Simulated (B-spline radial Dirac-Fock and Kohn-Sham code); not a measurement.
# Successive ionisation energies of darmstadtium: Dirac-Fock against NIST

These are calculated numbers from a B-spline atomic structure program; the model is Dirac-Fock energy differences between relaxed states, corrected for Breit and QED terms. Each value is the difference of the configuration-average energies of two neighbouring ions in their tabulated ground configurations. Correlation and solid-state effects are left out. NIST's values refer to the lowest levels; many for high charge states are themselves semi-empirical or theoretical. Where a p, d or f shell is open in either ion the computed value averages over both j values and all terms, while the table refers to the lowest levels; that difference holds spin-orbit splitting (largest in heavy or highly charged ions), term energies where several electrons share open shells, and correlation, and it can reach 10 % or more.

| ion | configuration | computed (eV) | NIST (eV) | kind | NIST − computed (eV) |
| --- | --- | --- | --- | --- | --- |
| Ds⁹⁷⁺ | [Ne] 3s2 3p1 | 16810.4 | 18600 ± 400 | theoretical | +1789.61 |
| Ds⁹⁸⁺ | [Ne] 3s2 | 19138.7 | 19100 ± 500 | theoretical | -38.72 |
| Ds⁹⁹⁺ | [Ne] 3s1 | 19376.0 | 19400 ± 500 | theoretical | +24.05 |
| Ds¹⁰⁰⁺ | [He] 2s2 2p6 | 40730.4 | 37400 ± 500 | theoretical | -3330.38 |
| Ds¹⁰¹⁺ | [He] 2s2 2p5 | 41325.7 | 37900 ± 500 | theoretical | -3425.68 |
| Ds¹⁰²⁺ | [He] 2s2 2p4 | 41925.4 | 38500 ± 500 | theoretical | -3425.43 |
| Ds¹⁰³⁺ | [He] 2s2 2p3 | 42529.6 | 39100 ± 500 | theoretical | -3429.63 |
| Ds¹⁰⁴⁺ | [He] 2s2 2p2 | 43138.3 | 49800 ± 600 | theoretical | +6661.70 |
| Ds¹⁰⁵⁺ | [He] 2s2 2p1 | 43751.5 | 50700 ± 600 | theoretical | +6948.53 |
| Ds¹⁰⁸⁺ | 1s2 | 201116.8 | 201112 ± 15 | theoretical | -4.77 |
| Ds¹⁰⁹⁺ | 1s1 | 204374.7 | 204394 ± 16 | theoretical | +19.27 |
